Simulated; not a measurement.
Ideal-gas functions of `FC1N[SiH2]1` at 800 K and 1 bar, from a frequency run at PBE0-D4/def2-TZVP.

Molar mass 77.13 g/mol, point group C1 (symmetry number 1), electronic degeneracy 1, moments of inertia 36.065, 113.558, 131.659 u Å². Harmonic wavenumbers (cm⁻¹, unscaled): 261, 334, 486, 567, 646, 658, 741, 809, 956, 1020, 1036, 1169, 1218, 1361, 2234, 2266, 3105, 3636.

Use S(trans) = R[1.5 ln M + 2.5 ln T − 1.1517]; rotational temperatures θ = 24.2544 K / I; S(rot) = R[ln(√π/σ · √(T³/θAθBθC)) + 1.5]; for each mode x = 1.438777 ν̃/T, S = R[x/(eˣ − 1) − ln(1 − e⁻ˣ)] and H = RT x/(eˣ − 1); 1 cm⁻¹ = 0.0119627 kJ/mol; R = 8.31446 J/(mol·K).

**Question.** By hand: the entropy, in J/(mol·K).

**Answer.** Translation 183.6. Rotation: θ = 0.6725, 0.2136, 0.1842 K, giving 115.7. Vibration, mode by mode: 14.68, 12.68, 9.69, 8.50, 7.52, 7.38, 6.52, 5.89, 4.76, 4.35, 4.25, 3.52, 3.28, 2.68, 0.76, 0.73, 0.21, 0.09, in all 97.5. Electronic 0.0. Sum 396.8 J/(mol·K).

**Question.** By hand: H − E and G − E in kJ/mol, counted from the electronic energy.

**Answer.** Zero-point energy ½ × 22503 × 0.0119627 = 134.6; thermal vibration 44.7; translation, rotation and pV give 4 RT = 26.6. H − E = 205.9 kJ/mol, and G − E = 205.9 − 800 × 396.8/1000 = -111.5 kJ/mol.

Vibration gives 25 % of the entropy. The sum counts one conformer and one mirror image; others add a mixing term.

Wall times of runs on this molecule (8 atoms): PBE0-D4/def2-TZVP relaxation, 71 s; PBE0-D4/def2-TZVP vibrational analysis, 98 s. They ran on 2 threads of Arm Neoverse V1. The hosts were shared, and the program was a development build.
